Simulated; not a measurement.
U35+, 57 electrons, occupied as [Kr] 4d10 4f11.

All-electron calculation, scalar-relativistic Kohn-Sham, PBE, spin-polarised, spherical densities, point nucleus; open shells are filled with parallel spins first (spin-orbit coupling, left out, can overturn this in heavy ions). Program: a radial shooting solver on a logarithmic mesh with Libxc functionals.

Energy parts (eV):
| part | energy |
|---|---|
| total | -744277.23 |
| kinetic | 879144.21 |
| electron-nucleus | -1817736.55 |
| Hartree | 205893.72 |
| exchange-correlation | -11578.62 |

Orbitals (lengths in bohr, moments of r in powers of bohr):
| orbital | occ. | eigenvalue (eV) | <r^4> | <r> |
|---|---|---|---|---|
| 1s up | 1 | -117307.9 | 1.950e-07 | 0.01363 |
| 1s down | 1 | -117307.9 | 1.950e-07 | 0.01363 |
| 2s up | 1 | -22891.93 | 0.00002670 | 0.05725 |
| 2s down | 1 | -22891.78 | 0.00002670 | 0.05725 |
| 2p up | 3 | -19205.90 | 0.00002436 | 0.05338 |
| 2p down | 3 | -19205.76 | 0.00002436 | 0.05338 |
| 3s up | 1 | -6639.977 | 0.0009343 | 0.1475 |
| 3s down | 1 | -6636.024 | 0.0009329 | 0.1474 |
| 3p up | 3 | -5615.768 | 0.001112 | 0.1517 |
| 3p down | 3 | -5611.571 | 0.001110 | 0.1516 |
| 3d up | 5 | -4734.883 | 0.0008539 | 0.1378 |
| 3d down | 5 | -4731.639 | 0.0008517 | 0.1378 |
| 4s up | 1 | -2495.861 | 0.01741 | 0.3138 |
| 4s down | 1 | -2490.061 | 0.01745 | 0.3140 |
| 4p up | 3 | -2151.775 | 0.02322 | 0.3352 |
| 4p down | 3 | -2146.387 | 0.02329 | 0.3354 |
| 4d up | 5 | -1811.854 | 0.02694 | 0.3424 |
| 4d down | 5 | -1806.523 | 0.02706 | 0.3427 |
| 4f up | 7 | -1461.347 | 0.02492 | 0.3272 |
| 4f down | 4 | -1455.222 | 0.02514 | 0.3277 |

The highest occupied level is 4f down at -1455.2 eV. Spin moment in Bohr magnetons: 3. Summed over all electrons, <r^2> = 4.145 bohr^2, which gives a Langevin (diamagnetic) susceptibility term of -3.28 x 10^-6 cm^3/mol. For comparison, the ionisation energy in NIST's Atomic Spectra Database is 1440 eV (theoretical). In exact Kohn-Sham theory the highest level is minus the ionisation energy; the functional's error, spin-orbit coupling or QED terms that a run lacks, the filling of open shells and the uncertainty of a tabulated value can all part the two.

Cost: the run behind this needed 0.27 s of wall time on one thread (processor not recorded).
